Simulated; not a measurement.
**Nudged elastic band run: CH7AlBNO**

Input file:

```yaml
crystal:
  periodic: [false, false, false]
  atoms:
    - { symbol: B, position_ang: [-0.523056, -0.364732, 1.617359] }
    - { symbol: C, position_ang: [0.125623, 0.51612, 0.670957] }
    - { symbol: "N", position_ang: [1.252476, -0.006351, -0.253572] }
    - { symbol: Al, position_ang: [-0.465264, -0.479903, -0.96887] }
    - { symbol: O, position_ang: [-0.966324, 0.527434, -2.250248] }
    - { symbol: H, position_ang: [-0.172729, -1.471983, 1.745413] }
    - { symbol: H, position_ang: [-1.448152, 0.022731, 2.21259] }
    - { symbol: H, position_ang: [0.015411, 1.597406, 0.562574] }
    - { symbol: H, position_ang: [1.876479, 0.769686, -0.57121] }
    - { symbol: H, position_ang: [1.851873, -0.696413, 0.255174] }
    - { symbol: H, position_ang: [-0.676913, -1.947734, -1.042426] }
    - { symbol: H, position_ang: [-0.792524, 1.478739, -1.943741] }
basis:
  gaussian: { orbitals: STO-3G }
hamiltonian:
  xc: r2scanh
neb:
  order_check: false
  images: 7
  f_tol: 0.03
  max_iterations: 39
  final_atoms:
    - { symbol: B, position_ang: [-0.61948088, 0.17775224, 1.39601887] }
    - { symbol: C, position_ang: [0.05781594, -0.00643654, 0.16298561] }
    - { symbol: "N", position_ang: [1.58239865, -0.29852102, 0.38872608] }
    - { symbol: Al, position_ang: [-0.55623512, 0.04035483, -1.58709597] }
    - { symbol: O, position_ang: [-2.2010803, 0.35018566, -1.87202196] }
    - { symbol: H, position_ang: [-0.04961004, 0.10358171, 2.42270431] }
    - { symbol: H, position_ang: [-1.76571867, 0.40531957, 1.41842351] }
    - { symbol: H, position_ang: [1.9274092, -1.2336117, 0.02701848] }
    - { symbol: H, position_ang: [2.24794596, 0.41852664, -0.02006056] }
    - { symbol: H, position_ang: [1.74380869, -0.29864434, 1.43404666] }
    - { symbol: H, position_ang: [0.30847477, -0.1822054, -2.79086233] }
    - { symbol: H, position_ang: [-2.59882821, 0.46869836, -0.94588269] }
  initial_path:
    images:
      - { positions_ang: [[-0.523056, -0.364732, 1.617359], [0.125623, 0.51612, 0.670957], [1.252476, -0.006351, -0.253572], [-0.465264, -0.479903, -0.96887], [-0.966324, 0.527434, -2.250248], [-0.172729, -1.471983, 1.745413], [-1.448152, 0.022731, 2.21259], [0.015411, 1.597406, 0.562574], [1.876479, 0.769686, -0.57121], [1.851873, -0.696413, 0.255174], [-0.676913, -1.947734, -1.042426], [-0.792524, 1.478739, -1.943741]] }
      - { positions_ang: [[-0.52732615, -0.39058953, 1.61744804], [0.14841702, 0.45586414, 0.61037051], [1.33726828, -0.03574002, -0.07552923], [-0.48233301, -0.42216493, -1.05404636], [-1.05869485, 0.6454025, -2.2949046], [-0.28373062, -1.50130408, 1.73116939], [-1.36952185, 0.07520739, 2.26230196], [0.30551164, 1.43959234, 0.3822152], [1.93967099, 0.67388033, -0.49218372], [1.89990038, -0.46271373, 0.53791738], [-0.67188919, -1.91235275, -1.20855878], [-1.16037263, 1.37991835, -1.98219978]] }
      - { positions_ang: [[-0.5315963, -0.41644707, 1.61753709], [0.17121103, 0.39560829, 0.54978401], [1.42206057, -0.06512904, 0.10251353], [-0.49940202, -0.36442685, -1.13922272], [-1.1510657, 0.76337099, -2.33956119], [-0.39473224, -1.53062516, 1.71692578], [-1.29089171, 0.12768379, 2.31201391], [0.59561229, 1.28177868, 0.2018564], [2.00286298, 0.57807465, -0.41315744], [1.94792776, -0.22901447, 0.82066076], [-0.66686539, -1.8769715, -1.37469157], [-1.52822127, 1.2810977, -2.02065856]] }
      - { positions_ang: [[-0.53586645, -0.4423046, 1.61762613], [0.19400505, 0.33535243, 0.48919752], [1.50685285, -0.09451807, 0.2805563], [-0.51647103, -0.30668878, -1.22439907], [-1.24343655, 0.88133949, -2.38421779], [-0.50573385, -1.55994624, 1.70268216], [-1.21226156, 0.18016018, 2.36172587], [0.88571293, 1.12396502, 0.0214976], [2.06605496, 0.48226898, -0.33413117], [1.99595515, 0.0046848, 1.10340414], [-0.66184158, -1.84159025, -1.54082435], [-1.8960699, 1.18227705, -2.05911734]] }
      - { positions_ang: [[-0.5401366, -0.46816214, 1.61771518], [0.21679906, 0.27509658, 0.42861102], [1.59164513, -0.12390709, 0.45859906], [-0.53354005, -0.24895071, -1.30957543], [-1.3358074, 0.99930798, -2.42887439], [-0.61673547, -1.58926732, 1.68843855], [-1.13363141, 0.23263657, 2.41143783], [1.17581357, 0.96615136, -0.1588612], [2.12924695, 0.3864633, -0.25510489], [2.04398253, 0.23838406, 1.38614752], [-0.65681778, -1.806209, -1.70695713], [-2.26391854, 1.0834564, -2.09757612]] }
      - { positions_ang: [[-0.55997267, -0.30668354, 1.5622911], [0.17705328, 0.2047133, 0.36220467], [1.58933351, -0.16756057, 0.44113082], [-0.53921381, -0.17662432, -1.37895557], [-1.55212563, 0.8370274, -2.28966128], [-0.47495411, -1.16605507, 1.87200499], [-1.29165323, 0.27580732, 2.16318425], [1.36371248, 0.41621059, -0.11239128], [2.1589217, 0.39447914, -0.19634381], [1.96893907, 0.10412696, 1.3981223], [-0.41549464, -1.4002081, -1.97793343], [-2.34764596, 0.92976689, -1.80965276]] }
      - { positions_ang: [[-0.57980874, -0.14520495, 1.50686702], [0.1373075, 0.13433002, 0.29579832], [1.58702189, -0.21121405, 0.42366257], [-0.54488758, -0.10429794, -1.4483357], [-1.76844385, 0.67474682, -2.15044817], [-0.33317276, -0.74284281, 2.05557143], [-1.44967504, 0.31897807, 1.91493067], [1.55161139, -0.13373017, -0.06592136], [2.18859646, 0.40249497, -0.13758273], [1.89389561, -0.03013014, 1.41009709], [-0.1741715, -0.9942072, -2.24890973], [-2.43137337, 0.77607738, -1.5217294]] }
      - { positions_ang: [[-0.59964481, 0.01627364, 1.45144294], [0.09756172, 0.06394674, 0.22939197], [1.58471027, -0.25486754, 0.40619433], [-0.55056135, -0.03197156, -1.51771584], [-1.98476207, 0.51246624, -2.01123507], [-0.1913914, -0.31963055, 2.23913787], [-1.60769685, 0.36214882, 1.66667709], [1.73951029, -0.68367094, -0.01945144], [2.21827121, 0.41051081, -0.07882165], [1.81885215, -0.16438724, 1.42207187], [0.06715163, -0.5882063, -2.51988603], [-2.51510079, 0.62238787, -1.23380604]] }
      - { positions_ang: [[-0.61948088, 0.17775224, 1.39601887], [0.05781594, -0.00643654, 0.16298561], [1.58239865, -0.29852102, 0.38872608], [-0.55623512, 0.04035483, -1.58709597], [-2.2010803, 0.35018566, -1.87202196], [-0.04961004, 0.10358171, 2.42270431], [-1.76571867, 0.40531957, 1.41842351], [1.9274092, -1.2336117, 0.02701848], [2.24794596, 0.41852664, -0.02006056], [1.74380869, -0.29864434, 1.43404666], [0.30847477, -0.1822054, -2.79086233], [-2.59882821, 0.46869836, -0.94588269]] }
```

Command:

```bash
$ dft run input.yaml --threads 1 --pin off --max-ram 2048MiB --backend cpu --events-out ev --progress --plain --runs-dir out
```

Output, in part (warnings, iteration lines):

```
NEB end point (image 0): max|allowed force component| = 1.254e-2 eV/Å (the criterion of neb.relax_end_points is 1.000e-2)
NEB end point (image 8): max|allowed force component| = 1.552e-2 eV/Å (the criterion of neb.relax_end_points is 1.000e-2)
NEB iter   1: max|band force component| = 1.893e2 eV/Å  barrier→ = 43.8322 eV  barrier← = 41.2565 eV  Δτ_max = 0.2000 Å  (207 SCF iters)
NEB iter   2: max|band force component| = 3.644e1 eV/Å  barrier→ = 14.4383 eV  barrier← = 11.8626 eV  Δτ_max = 0.2000 Å  (212 SCF iters)
NEB iter   3: max|band force component| = 2.405e1 eV/Å  barrier→ = 10.4243 eV  barrier← = 7.8486 eV  Δτ_max = 0.2000 Å  (204 SCF iters)
NEB iter   4: max|band force component| = 6.292e0 eV/Å  barrier→ = 6.0814 eV  barrier← = 3.5058 eV  Δτ_max = 0.1998 Å  (212 SCF iters)
NEB iter   5: max|band force component| = 3.633e0 eV/Å  barrier→ = 5.5944 eV  barrier← = 3.0187 eV  Δτ_max = 0.2000 Å  (194 SCF iters)
NEB iter   6: max|band force component| = 5.749e0 eV/Å  barrier→ = 5.3587 eV  barrier← = 2.7831 eV  Δτ_max = 0.1020 Å  (190 SCF iters)
NEB iter   7: max|band force component| = 2.176e0 eV/Å  barrier→ = 5.0958 eV  barrier← = 2.5202 eV  Δτ_max = 0.2000 Å  (180 SCF iters)
NEB iter   8: max|band force component| = 2.321e0 eV/Å  barrier→ = 4.6711 eV  barrier← = 2.0955 eV  Δτ_max = 0.1003 Å  (184 SCF iters)
NEB iter   9: max|band force component| = 2.504e0 eV/Å  barrier→ = 4.3794 eV  barrier← = 1.8038 eV  Δτ_max = 0.0998 Å  (178 SCF iters)
NEB iter  10: max|band force component| = 1.936e0 eV/Å  barrier→ = 3.9824 eV  barrier← = 1.4067 eV  Δτ_max = 0.1995 Å  (179 SCF iters)
NEB iter  11: max|band force component| = 2.260e0 eV/Å  barrier→ = 3.5011 eV  barrier← = 0.9254 eV  Δτ_max = 0.1006 Å  (192 SCF iters)
NEB iter  12: max|band force component| = 1.628e0 eV/Å  barrier→ = 3.1879 eV  barrier← = 0.6122 eV  Δτ_max = 0.1991 Å  (180 SCF iters)
NEB iter  13: max|band force component| = 1.382e0 eV/Å  barrier→ = 2.8785 eV  barrier← = 0.3028 eV  Δτ_max = 0.1991 Å  (180 SCF iters)
NEB iter  14: max|band force component| = 1.509e0 eV/Å  barrier→ = 3.1495 eV  barrier← = 0.5738 eV  Δτ_max = 0.2000 Å  (180 SCF iters)
NEB iter  15: max|band force component| = 1.195e0 eV/Å  barrier→ = 3.2801 eV  barrier← = 0.7045 eV  Δτ_max = 0.1992 Å  (184 SCF iters)
NEB iter  16: max|band force component| = 1.116e0 eV/Å  barrier→ = 3.3939 eV  barrier← = 0.8182 eV  Δτ_max = 0.1995 Å  (187 SCF iters)
NEB iter  17: max|band force component| = 9.162e-1 eV/Å  barrier→ = 3.4212 eV  barrier← = 0.8455 eV  Δτ_max = 0.2000 Å  (184 SCF iters)
NEB iter  18: max|band force component| = 1.247e0 eV/Å  barrier→ = 3.7874 eV  barrier← = 1.2118 eV  Δτ_max = 0.1997 Å  (183 SCF iters)
NEB iter  19: max|band force component| = 1.402e0 eV/Å  barrier→ = 4.2999 eV  barrier← = 1.7242 eV  Δτ_max = 0.1003 Å  (181 SCF iters)
NEB iter  20: max|band force component| = 1.471e0 eV/Å  barrier→ = 4.4853 eV  barrier← = 1.9096 eV  Δτ_max = 0.0996 Å  (180 SCF iters)
NEB iter  21: max|band force component| = 9.498e-1 eV/Å  barrier→ = 4.4334 eV  barrier← = 1.8578 eV  Δτ_max = 0.1007 Å  (179 SCF iters)
NEB iter  22: max|band force component| = 7.686e-1 eV/Å  barrier→ = 4.3809 eV  barrier← = 1.8053 eV  Δτ_max = 0.0997 Å  (180 SCF iters)
NEB iter  23: max|band force component| = 1.161e0 eV/Å  barrier→ = 4.2768 eV  barrier← = 1.7011 eV  Δτ_max = 0.0501 Å  (182 SCF iters)
NEB iter  24: max|band force component| = 1.315e0 eV/Å  barrier→ = 4.3188 eV  barrier← = 1.7431 eV  Δτ_max = 0.0497 Å  (175 SCF iters)
NEB iter  25: max|band force component| = 1.339e0 eV/Å  barrier→ = 4.3016 eV  barrier← = 1.7260 eV  Δτ_max = 0.1026 Å  (182 SCF iters)
NEB iter  26: max|band force component| = 1.405e0 eV/Å  barrier→ = 4.1998 eV  barrier← = 1.6242 eV  Δτ_max = 0.1007 Å  (190 SCF iters)
NEB iter  27: max|band force component| = 1.436e0 eV/Å  barrier→ = 4.0092 eV  barrier← = 1.4336 eV  Δτ_max = 0.1011 Å  (185 SCF iters)
NEB iter  28: max|band force component| = 1.120e0 eV/Å  barrier→ = 3.7341 eV  barrier← = 1.1584 eV  Δτ_max = 0.1006 Å  (183 SCF iters)
NEB iter  29: max|band force component| = 1.388e0 eV/Å  barrier→ = 3.4348 eV  barrier← = 0.8592 eV  Δτ_max = 0.1019 Å  (178 SCF iters)
NEB iter  30: max|band force component| = 1.577e0 eV/Å  barrier→ = 3.0892 eV  barrier← = 0.5136 eV  Δτ_max = 0.2000 Å  (182 SCF iters)
NEB iter  31: max|band force component| = 2.069e0 eV/Å  barrier→ = 3.0975 eV  barrier← = 0.5219 eV  Δτ_max = 0.0994 Å  (183 SCF iters)
NEB iter  32: max|band force component| = 1.005e0 eV/Å  barrier→ = 3.1857 eV  barrier← = 0.6100 eV  Δτ_max = 0.2000 Å  (177 SCF iters)
NEB iter  33: max|band force component| = 6.720e-1 eV/Å  barrier→ = 3.4690 eV  barrier← = 0.8934 eV  Δτ_max = 0.2000 Å  (178 SCF iters)
NEB iter  34: max|band force component| = 9.751e-1 eV/Å  barrier→ = 3.9462 eV  barrier← = 1.3705 eV  Δτ_max = 0.2000 Å  (184 SCF iters)
NEB iter  35: max|band force component| = 8.917e-1 eV/Å  barrier→ = 4.2662 eV  barrier← = 1.6905 eV  Δτ_max = 0.1969 Å  (178 SCF iters)
NEB iter  36: max|band force component| = 6.985e-1 eV/Å  barrier→ = 4.2209 eV  barrier← = 1.6452 eV  Δτ_max = 0.1989 Å  (169 SCF iters)
NEB iter  37: max|band force component| = 1.043e0 eV/Å  barrier→ = 4.3273 eV  barrier← = 1.7516 eV  Δτ_max = 0.1003 Å  (174 SCF iters)
NEB iter  38: max|band force component| = 1.194e0 eV/Å  barrier→ = 3.9999 eV  barrier← = 1.4242 eV  Δτ_max = 0.0500 Å  (174 SCF iters)
NEB iter  39: max|band force component| = 7.628e-1 eV/Å  barrier→ = 3.8819 eV  barrier← = 1.3063 eV  Δτ_max = 0.0500 Å  (170 SCF iters)
Error: NEB band did not converge after 39 iterations: max|band force component| = 7.63e-1 eV/Å (threshold 3.0e-2); raise `neb.max_iterations` in a new run, which can start from the last band evaluated (`neb.initial_path`, with `crystal.atoms` and `neb.final_atoms` set to its first and last images), …
```

It did not converge within its limit. The band didn't meet its force threshold, so its energies are provisional: the largest band force was still 0.76 eV/Å, and over the last iterations the top moved between 3.88 and 4.33 eV. Neighbouring images lie up to 2.2 Å apart, so the band is torn or far too coarse. The orbitals stay closed-shell, which can raise the energy where a bond breaks towards radicals; this wasn't checked here. Limits of this set-up: minimal basis.

Final band (atoms are numbered from 1 in the order of the input):

```csv
image,path coordinate (Å),energy (kJ/mol),C2–H8 (Å),N3–Al4 (Å),N3–H8 (Å)
0,0.00,0.0,1.09,1.92,2.18
1,2.11,47.4,1.10,2.03,2.14
2,4.22,91.3,1.10,2.76,2.13
3,6.33,121.1,1.10,2.72,2.15
4,8.46,160.0,1.10,2.75,2.05
5,10.60,374.5,2.02,2.57,1.05
6,12.84,260.8,2.24,2.79,1.06
7,15.09,254.1,2.24,2.95,1.06
8,17.34,248.5,2.24,2.93,1.06
```

Time of the run: 18 min on 1 thread of Arm Neoverse V1, on a shared host, peak memory 0.13 GiB.
